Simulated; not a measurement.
cyclo-(Cl2SnNMe)2 (C₂H₆Cl₄N₂Sn₂): single points at one geometry.

```yaml
crystal:
  periodic: [false, false, false]
  atoms:
    - {symbol: Sn, position_ang: [0.278010, 0.153994, 1.476730]}
    - {symbol: Cl, position_ang: [1.562516, -1.424952, 2.653957]}
    - {symbol: Cl, position_ang: [-0.316846, 1.754864, 3.077402]}
    - {symbol: N, position_ang: [-1.243267, -0.536137, 0.298679]}
    - {symbol: C, position_ang: [-2.317129, -1.465441, 0.587924]}
    - {symbol: Sn, position_ang: [-0.343669, -0.045326, -1.469937]}
    - {symbol: Cl, position_ang: [-1.575004, 1.351393, -2.888264]}
    - {symbol: Cl, position_ang: [0.401273, -1.797584, -2.849650]}
    - {symbol: N, position_ang: [1.032319, 0.883893, -0.277441]}
    - {symbol: C, position_ang: [2.337179, 1.431799, -0.590036]}
    - {symbol: H, position_ang: [-2.003988, -2.526619, 0.593869]}
    - {symbol: H, position_ang: [-2.766057, -1.241559, 1.570948]}
    - {symbol: H, position_ang: [-3.128933, -1.358210, -0.151977]}
    - {symbol: H, position_ang: [2.295276, 2.016477, -1.525123]}
    - {symbol: H, position_ang: [2.658430, 2.134931, 0.197610]}
    - {symbol: H, position_ang: [3.129901, 0.668485, -0.704690]}
basis:
  gaussian: {orbitals: def2-SVP, initial_orbitals: start.molden}
correlation: {method: ccsd_t}
scf: {omitted_lower_state_checks: [starts]}
output: {orbitals: {seedname: orbitals}}
```

The file start.molden holds the orbitals of an earlier run on this structure, at another level or in another basis.

```sh
$ dft run in.yaml --threads 2 --pin off --events-out ev --progress --plain --max-ram 32768MiB --backend cuda --devices 0, --max-vram 18GiB
```

Output, abridged:

```
Functional definition: HF
2206 factors; integrals over basis functions are off by at most 1.4e-3 eV
mean field evaluation 1: about -66727.4791 eV, gradient 4.4e1 eV
mean field evaluation 2: about -66729.4596 eV, gradient 2.0e0 eV
mean field evaluation 4: about -66729.5356 eV, gradient 1.9e-1 eV
mean field evaluation 8: about -66729.5357 eV, gradient 5.3e-6 eV
mean field -66729.53566857 eV, -2452.2652049161 hartree, gradient 5.3e-6 eV, S^2 0.000000; 0 other end points of the search recorded, 0 dependent functions left out
32 core orbitals not correlated: weight in the atoms' cores, before any rotation towards them, 1.000 or more for the frozen orbitals, at most 0.000 for the correlated occupied ones
reference -66729.53566857 eV, -2452.2652049161 hartree; 40, 40 occupied and 138, 138 virtual orbitals, 2206 factors
second order -36.87591829 eV of doubles, -0.00000000 eV of singles
cycle   1  -37.95822551 eV  change    -1.1e0 eV  update   1.5e-1
cycle   2  -38.89378369 eV  change   -9.4e-1 eV  update   4.6e-2
cycle   3  -39.13634302 eV  change   -2.4e-1 eV  update   2.4e-2
cycle   4  -39.13001678 eV  change    6.3e-3 eV  update   5.5e-3
cycle   5  -39.12756472 eV  change    2.5e-3 eV  update   2.5e-3
cycle   6  -39.12760070 eV  change   -3.6e-5 eV  update   9.2e-4
cycle   7  -39.12718602 eV  change    4.1e-4 eV  update   4.1e-4
cycle   8  -39.12723778 eV  change   -5.2e-5 eV  update   1.6e-4
cycle   9  -39.12729708 eV  change   -5.9e-5 eV  update   8.2e-5
perturbative correction -1.21860511 eV, -0.0447829117 hartree
Total energy: -66769.88157076 eV, -2453.7478894742 hartree
Checks for a lower state left out: starts
```

Run time 11 s (2 threads of AMD EPYC 7R13 on a shared host and a share (18 GiB) of an NVIDIA H100 80GB HBM3), peak host memory 0.81 GiB.

First input, but with `gaussian: {orbitals: def2-TZVP, fitting: {mean_field: def2-universal-jkfit}, initial_orbitals: start.molden}`, `hamiltonian: {xc: pbe0, dispersion: d4}`, `output: {forces: true, orbitals: {seedname: orbitals}}` and without the key `correlation` (abridged; 4.9 s):

```
Functional definition: PBE0
mean field -66891.84203387 eV, -2458.2298538257 hartree, gradient 2.0e-5 eV, S^2 0.000000
Total energy: -66892.46657306 eV, -2458.2528052175 hartree
Atom 0 force    -0.056373     0.011862    -0.192516 eV/Å
Atom 1 force    -0.306857     0.378048    -0.278808 eV/Å
Atom 2 force     0.147188    -0.388939    -0.378374 eV/Å
Atom 3 force     0.543417     0.233398    -0.129987 eV/Å
Atom 4 force    -0.200947    -0.160334     0.053292 eV/Å
Atom 5 force     0.026107     0.037632     0.195670 eV/Å
Atom 6 force     0.297213    -0.340717     0.333845 eV/Å
Atom 7 force    -0.179017     0.419308     0.327122 eV/Å
Atom 8 force    -0.450469    -0.385992     0.120815 eV/Å
Atom 9 force     0.232970     0.108516    -0.056853 eV/Å
Atom 10 force    -0.054328     0.344310    -0.012124 eV/Å
Atom 11 force     0.150837    -0.050367    -0.271947 eV/Å
Atom 12 force     0.248156    -0.019629     0.192677 eV/Å
Atom 13 force    -0.010450    -0.179998     0.258372 eV/Å
Atom 14 force    -0.108771    -0.212021    -0.205838 eV/Å
Atom 15 force    -0.278676     0.204923     0.044655 eV/Å
Dipole moment:     0.010829    -0.018391    -0.001188 e Å
Checks for a lower state left out: starts
```

First input, but with `hamiltonian: {xc: pbe0, dispersion: d4}` and without the key `correlation` (abridged; 10 s, on the CPU threads alone):

```
Functional definition: PBE0
mean field -66868.14915364 eV, -2457.3591565370 hartree, gradient 4.3e-5 eV, S^2 0.000000
Total energy: -66868.77368403 eV, -2457.3821076056 hartree
Checks for a lower state left out: starts
```

As the first input, with `gaussian: {orbitals: STO-3G}`, `hamiltonian: {xc: hf}` and without the key `correlation` (abridged; 3.6 s, on the CPU threads alone):

```
Functional definition: HF
mean field -379084.43324442 eV, -13931.0959690746 hartree, gradient 9.0e-6 eV, S^2 0.000000
Total energy: -379084.43324442 eV, -13931.0959690746 hartree
Checks for a lower state left out: starts
```

As the first input, with `hamiltonian: {xc: pbe, dispersion: d4}` and without the key `correlation` (abridged; 5.5 s, on the CPU threads alone):

```
Functional definition: PBE
mean field -66863.05330610 eV, -2457.1718875939 hartree, gradient 1.8e-5 eV, S^2 0.000000
Total energy: -66863.75689918 eV, -2457.1977441627 hartree
Checks for a lower state left out: starts
```

As the first input, with `gaussian: {orbitals: def2-TZVP, fitting: {mean_field: def2-universal-jkfit}, initial_orbitals: start.molden}`, `hamiltonian: {xc: r2scan, dispersion: d4}` and without the key `correlation` (abridged; 6 s):

```
Functional definition: r2SCAN
mean field -66912.40267397 eV, -2458.9854434127 hartree, gradient 1.8e-5 eV, S^2 0.000000
Total energy: -66912.59566446 eV, -2458.9925356824 hartree
Checks for a lower state left out: starts
```

First input, but with `gaussian: {orbitals: def2-TZVP, initial_orbitals: start.molden}`, `correlation: {method: mp2}` (abridged; 9.5 s):

```
Functional definition: HF
mean field -66753.18259354 eV, -2453.1342133803 hartree, gradient 1.4e-6 eV, S^2 0.000000
32 core orbitals not correlated: weight in the atoms' cores, before any rotation towards them, 1.000 or more for the frozen orbitals, at most 0.000 for the correlated occupied ones
second order -57.61806631 eV of doubles, -0.00000000 eV of singles
Total energy: -66810.80065985 eV, -2455.2516382623 hartree
Checks for a lower state left out: starts
```

Geometry: r2SCAN-D4/def2-SVP.

In the def2 sets Sn takes a core potential, while STO-3G treats all electrons; there is no spin–orbit coupling. Correlated methods freeze 32 core orbitals; core or outer-core shells of Sn are correlated, in sets that lack core-valence functions. Single mean-field runs in def2-TZVP are fitted with def2-universal-jkfit.
